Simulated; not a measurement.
The numbers below are computed, except where a source is named.
Hs, 108 electrons, occupied as [Rn] 5f14 6d6 7s2 (the NIST ground configuration). Code: a radial shooting solver on a logarithmic mesh with Libxc functionals. Model: Dirac Kohn-Sham, BLYP, spin-unpolarised, spherical densities, point nucleus; open shells fill j = l - 1/2 first.

Normalised radial functions P(r) = r R(r) (large component), r in bohr:

r           5f5/2    5f7/2    6d3/2
0.00145    0.0000   0.0000   0.0001
0.002013   0.0000   0.0000   0.0003
0.002794   0.0000   0.0000   0.0005
0.003879   0.0000   0.0000   0.0011
0.005342   0.0001   0.0000   0.0023
0.007415   0.0002   0.0001   0.0047
0.01029    0.0006   0.0004   0.0098
0.01418    0.0018   0.0013   0.0197
0.01968    0.0052   0.0041   0.0387
0.02732    0.0149   0.0124   0.0712
0.03762    0.0393   0.0341   0.1171
0.05222    0.0978   0.0876   0.1663
0.0725     0.2173   0.1999   0.1789
0.1006     0.4124   0.3882   0.0971
0.1386     0.6230   0.5999  -0.0833
0.1924     0.6825   0.6763  -0.2404
0.2671     0.3543   0.3791  -0.1490
0.3678    -0.3433  -0.2944   0.1774
0.5106    -1.0406  -0.9968   0.3683
0.7088    -1.2320  -1.2207   0.0879
0.9761    -0.9256  -0.9435  -0.4255
1.355     -0.4766  -0.5025  -0.7559
1.881     -0.1699  -0.1874  -0.7331
2.611     -0.0402  -0.0472  -0.5054
3.596     -0.0060  -0.0077  -0.2687
4.992     -0.0004  -0.0006  -0.1052
6.929     0.0000  0.0000  -0.0282
9.543     0.0000  0.0000  -0.0048
13.25     0.0000  0.0000  -0.0004

5f5/2: eigenvalue -43.738 eV, 1 radial node at r = 0.318 bohr, <r> = 0.794 bohr, 90 % of the charge inside 1.22 bohr. 5f7/2: eigenvalue -39.256 eV, 1 radial node at r = 0.324 bohr, <r> = 0.815 bohr, 90 % of the charge inside 1.25 bohr. 6d3/2: eigenvalue -5.853 eV, 3 radial nodes at r = 0.121, 0.313, 0.751 bohr, <r> = 2.01 bohr, 90 % of the charge inside 3.13 bohr.

Cost: the run behind this took 0.25 s of wall time on one thread (processor not recorded).
